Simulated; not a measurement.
Basis-set series for C₁₀H₂₂, SMILES `CCCCCCCC(C)C`. Total charge 0; spin multiplicity 1. All single points use the PBE0-D4/def2-TZVP geometry. It is one conformer, not always the lowest.

```json
{"functional": "PBE0-D4", "basis": "def2-SVP", "functions": "250", "energy (Eh)": "-393.58246", "HOMO (eV)": "-8.41", "LUMO (eV)": "1.62"}
{"functional": "PBE0-D4", "basis": "def2-QZVPP", "functions": "1230", "energy (Eh)": "-394.02394", "HOMO (eV)": "-8.42", "LUMO (eV)": "0.69"}
{"functional": "ωB97M-V", "basis": "def2-SVP", "functions": "250", "energy (Eh)": "-393.78672", "HOMO (eV)": "-10.70", "LUMO (eV)": "3.25"}
{"functional": "ωB97M-V", "basis": "def2-QZVPP", "functions": "1230", "energy (Eh)": "-394.25691", "HOMO (eV)": "-10.70", "LUMO (eV)": "1.82"}
```

(1) Give the rows for def2-TZVPP. (Estimate.)

## Answers

(1) The program gave:
| functional | basis | functions | energy (Eh) | HOMO (eV) | LUMO (eV) |
| --- | --- | --- | --- | --- | --- |
| PBE0-D4 | def2-TZVPP | 618 | -394.00154 | -8.41 | 1.06 |
| ωB97M-V | def2-TZVPP | 618 | -394.23481 | -10.70 | 2.47 |

Positive LUMOs are unbound and depend on the basis.

Wall times of runs on this molecule (32 atoms): PBE0-D4/def2-SVP single point, 4.7 s on 4 threads; PBE0-D4/def2-TZVP relaxation, 23 s on one NVIDIA H100 GPU, with 4 threads. The processor was AMD EPYC 7R13. The hosts and some GPUs were shared with other jobs. The program was a development build.
